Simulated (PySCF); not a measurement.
H2S2, charge -1, doublet, at the geometry of the source list (a state made from the parent by changing its charge; the spin is typed, not shown lowest); HF/def2-SVPD, IEF-PCM(methanol) (PySCF).

Here is a job for PySCF.
```python
from pyscf import gto, scf, solvent

mol = gto.M(
    atom='''
S    -0.89730000    0.41930000    0.50790000
S     0.89160000    0.46690000   -0.47880000
H    -1.53250000   -0.44520000   -0.29410000
H     1.53830000   -0.44100000    0.26510000
''',
    basis='def2-svpd',
    charge=-1,
    spin=1,
    verbose=4,
)

mf = scf.UHF(mol)
mf = mf.PCM()
mf.with_solvent.method = 'IEF-PCM'
mf.with_solvent.eps = 32.613
mf.with_solvent.lebedev_order = 11
mf.kernel()
```

It wrote (shortened):

```
PySCF version 2.14.0

[INPUT] verbose = 4
[INPUT] num. atoms = 4
[INPUT] num. electrons = 35
[INPUT] charge = -1
[INPUT] spin (= nelec alpha-beta = 2S) = 1
[INPUT] symmetry False subgroup None
[INPUT] Mole.unit = angstrom
[INPUT] Symbol           X                Y                Z      unit          X                Y                Z       unit  Magmom
[INPUT]  1 S     -0.897300000000   0.419300000000   0.507900000000 AA   -1.695651251572   0.792362164030   0.959791898667 Bohr   0.0
[INPUT]  2 S      0.891600000000   0.466900000000  -0.478800000000 AA    1.684879812662   0.882313127559  -0.904800868442 Bohr   0.0
[INPUT]  3 H     -1.532500000000  -0.445200000000  -0.294100000000 AA   -2.896005285896  -0.841306070656  -0.555768453235 Bohr   0.0
[INPUT]  4 H      1.538300000000  -0.441000000000   0.265100000000 AA    2.906965697418  -0.833369220933   0.500966395622 Bohr   0.0

nuclear repulsion = 85.6249242106394
number of shells = 30
number of NR pGTOs = 110
number of NR cGTOs = 70
basis = def2-svpd
ecp = {}

******** <class 'pyscf.solvent._attach_solvent.PCMUHF'> ********
method = PCMUHF
initial guess = minao
damping factor = 0
level_shift factor = 0
DIIS = <class 'pyscf.scf.diis.CDIIS'>
diis_start_cycle = 1
diis_space = 8
diis_damp = 0
SCF conv_tol = 1e-09
SCF conv_tol_grad = None
SCF max_cycles = 50
direct_scf = True
direct_scf_tol = 1e-13
number electrons alpha = 18  beta = 17
******** <class 'pyscf.solvent.pcm.PCM'> (In testing) ********

WARN: PCM is an experimental feature. It is still in testing.
Features and APIs may be changed in the future.

lebedev_order = 11 (50 grids per sphere)
eps = 32.613
frozen = False
Set gradient conv threshold to 3.16228e-05
PCM E_diel = -0.000347709786206144
Solvent Energy = -0.000347709786206144
init E= -796.00033122457

PCM E_diel = -0.0922979670612853
Solvent Energy = -0.0922979670612853
cycle= 1 E= -795.977791801125  delta_E= 0.0225  |g|= 0.171  |ddm|= 5.42
PCM E_diel = -0.0851005921653416
Solvent Energy = -0.0851005921653416
cycle= 2 E= -796.003174616857  delta_E= -0.0254  |g|= 0.0611  |ddm|= 1.21
PCM E_diel = -0.0868720239341132
Solvent Energy = -0.0868720239341132
cycle= 3 E= -796.006019718827  delta_E= -0.00285  |g|= 0.0205  |ddm|= 1.04
PCM E_diel = -0.0869715971229532
Solvent Energy = -0.0869715971229532
cycle= 4 E= -796.006652277201  delta_E= -0.000633  |g|= 0.00677  |ddm|= 0.459
PCM E_diel = -0.0871585730003144
Solvent Energy = -0.0871585730003144
cycle= 5 E= -796.006732579677  delta_E= -8.03e-05  |g|= 0.00229  |ddm|= 0.188
PCM E_diel = -0.0872459794398521
Solvent Energy = -0.0872459794398521
cycle= 6 E= -796.006746463413  delta_E= -1.39e-05  |g|= 0.000969  |ddm|= 0.0499
PCM E_diel = -0.0872935457529821
Solvent Energy = -0.0872935457529821
cycle= 7 E= -796.006750446479  delta_E= -3.98e-06  |g|= 0.000445  |ddm|= 0.012
PCM E_diel = -0.0873217570990951
Solvent Energy = -0.0873217570990951
cycle= 8 E= -796.006751714897  delta_E= -1.27e-06  |g|= 0.000194  |ddm|= 0.00514
PCM E_diel = -0.0873406636193993
Solvent Energy = -0.0873406636193993
cycle= 9 E= -796.006752004453  delta_E= -2.9e-07  |g|= 7.39e-05  |ddm|= 0.00385
PCM E_diel = -0.0873499270129259
Solvent Energy = -0.0873499270129259
cycle= 10 E= -796.006752043089  delta_E= -3.86e-08  |g|= 3.16e-05  |ddm|= 0.00347
PCM E_diel = -0.0873538397982688
Solvent Energy = -0.0873538397982688
cycle= 11 E= -796.006752049499  delta_E= -6.41e-09  |g|= 1.44e-05  |ddm|= 0.00218
PCM E_diel = -0.0873554215583147
Solvent Energy = -0.0873554215583147
cycle= 12 E= -796.006752050725  delta_E= -1.23e-09  |g|= 6.77e-06  |ddm|= 0.000902
PCM E_diel = -0.0873562546686218
Solvent Energy = -0.0873562546686218
cycle= 13 E= -796.006752051008  delta_E= -2.83e-10  |g|= 2.84e-06  |ddm|= 0.00039
PCM E_diel = -0.0873563625595217
Solvent Energy = -0.0873563625595217
Extra cycle  E= -796.006752051042  delta_E= -3.39e-11  |g|= 2.18e-06  |ddm|= 3.36e-05
converged SCF energy = -796.006752051042  <S^2> = 0.76523875  2S+1 = 2.0151811
```
